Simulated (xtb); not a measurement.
The aim was the harmonic frequencies and thermochemistry of C$_{2}$H$_{5}$S (the CH$_{3}$CHSH radical), doublet, with GFN2-xTB run with xtb.

Here is a job for xtb.
```
$ xtb mol.xyz --gfn 2 --chrg 0 --uhf 1 --hess --json

# file mol.xyz
8

C     -1.60785141     0.11548499     0.00278831
C     -0.45527922    -0.52965641     0.37594540
S      1.08983432     0.23449416    -0.30881641
H     -2.01759432    -0.12548523    -0.83678209
H     -2.40475598    -0.14857219     0.86360326
H     -1.64210781     1.21490045     0.10175160
H     -0.38043337    -1.73578344     0.51672122
H      0.67198309     1.32224161    -0.17701831
```

What the program printed (banner, timings and long lists left out):

```
   ID    Z sym.   atoms
    1    6 C      1, 2
    2   16 S      3
    3    1 H      4-8

           -------------------------------------------------
          |                Calculation Setup                |
           -------------------------------------------------

           -------------------------------------------------
          |                 G F N 2 - x T B                 |
           -------------------------------------------------

          ...................................................
          :                      SETUP                      :
          :.................................................:
          :  # basis functions                  23          :
          :  # atomic orbitals                  22          :
          :  # shells                           12          :
          :  # electrons                        19          :
          :  max. iterations                   250          :
          :  Hamiltonian                  GFN2-xTB          :
          :  restarted?                      false          :
          :  GBSA solvation                  false          :
          :  PC potential                    false          :
          :  electronic temp.          300.0000000     K    :
          :  accuracy                    1.0000000          :
          :  -> integral cutoff          0.2500000E+02      :
          :  -> integral neglect         0.1000000E-07      :
          :  -> SCF convergence          0.1000000E-05 Eh   :
          :  -> wf. convergence          0.1000000E-03 e    :
          :  Broyden damping             0.4000000          :
          :  net charge                          0          :
          :  unpaired electrons                  1          :
          ...................................................

 iter      E             dE          RMSdq      gap      omega  full diag
   1    -10.0668782 -0.100669E+02  0.406E+00    2.97       0.0  T
   2    -10.0839157 -0.170375E-01  0.181E+00    3.40       1.0  T
   3    -10.0855110 -0.159530E-02  0.154E+00    2.98       1.0  T
   4    -10.0896215 -0.411043E-02  0.285E-01    3.10       1.0  T
   5    -10.0896509 -0.294209E-04  0.121E-01    3.09       1.0  T
   6    -10.0896585 -0.761888E-05  0.353E-02    3.10       1.0  T
   7    -10.0896590 -0.470501E-06  0.840E-03    3.10       4.2  T
   8    -10.0896590 -0.730956E-08  0.437E-03    3.10       8.1  T
   9    -10.0896590 -0.486670E-07  0.145E-03    3.10      24.4  T
[...]
         :: total energy              -9.941072901770 Eh    ::
[...]
   ------------------------------------------------------------------------
   ------------------------------------------------------------------------

   temp. (K)  partition function   enthalpy   heat capacity  entropy
                                   cal/mol     cal/K/mol   cal/K/mol   J/K/mol
 298.15  VIB   1.57                  630.499      5.877      3.007
         ROT  0.273E+05              888.752      2.981     23.279
         INT  0.427E+05             1519.251      8.857     26.286
         TR   0.462E+27             1481.254      4.968     38.233
         TOT                        3000.5050    13.8256    64.5196   269.9499

       T/K    H(0)-H(T)+PV         H(T)/Eh          T*S/Eh         G(T)/Eh
   ------------------------------------------------------------------------
    298.15    0.478161E-02    0.625438E-01    0.306553E-01    0.318885E-01
   ------------------------------------------------------------------------

         :::::::::::::::::::::::::::::::::::::::::::::::::::::
         ::                  THERMODYNAMIC                  ::
         :::::::::::::::::::::::::::::::::::::::::::::::::::::
         :: total free energy          -9.909184392404 Eh   ::
         ::.................................................::
         :: total energy               -9.941072901771 Eh   ::
         :: zero point energy           0.057762229609 Eh   ::
         :: G(RRHO) w/o ZPVE           -0.025873720242 Eh   ::
         :: G(RRHO) contrib.            0.031888509367 Eh   ::
         :::::::::::::::::::::::::::::::::::::::::::::::::::::
imag cut-off (cm-1) :    5.00
 found            3  significant imaginary frequencies
 writing imag mode distorted coords to xtbhess.xyz
 for further optimization.

           -------------------------------------------------
          | TOTAL ENERGY               -9.941072901771 Eh   |
          | TOTAL ENTHALPY             -9.878529063110 Eh   |
          | TOTAL FREE ENERGY          -9.909184392404 Eh   |
          | GRADIENT NORM               0.291897039856 Eh/α |
          | HOMO-LUMO GAP               3.096639186305 eV   |
           -------------------------------------------------
########################################################################
[WARNING] Runtime exception occurred
-1- hessian_numhess: Hessian on incompletely optimized geometry!
########################################################################

normal termination of xtb
```

Q: Diagnose this run.

A: --hess was run on a geometry that wasn't optimised (a GFN2-xTB geometry with atoms displaced at random by about 0.06 Å a coordinate). The run ends without an error, but its frequencies and thermochemistry are not those of a minimum. The energy is that of the displaced structure: -9.94107 Eh against -10.00001 Eh after relaxation (36.98 kcal/mol higher). Signs: 3 imaginary frequencies in place of none; gradient norm 0.292 Eh/bohr in place of 0.001 Eh/bohr. Mend: use --ohess.
```diff
-$ xtb mol.xyz --gfn 2 --chrg 0 --uhf 1 --hess --json
+$ xtb mol.xyz --gfn 2 --chrg 0 --uhf 1 --ohess --json
```
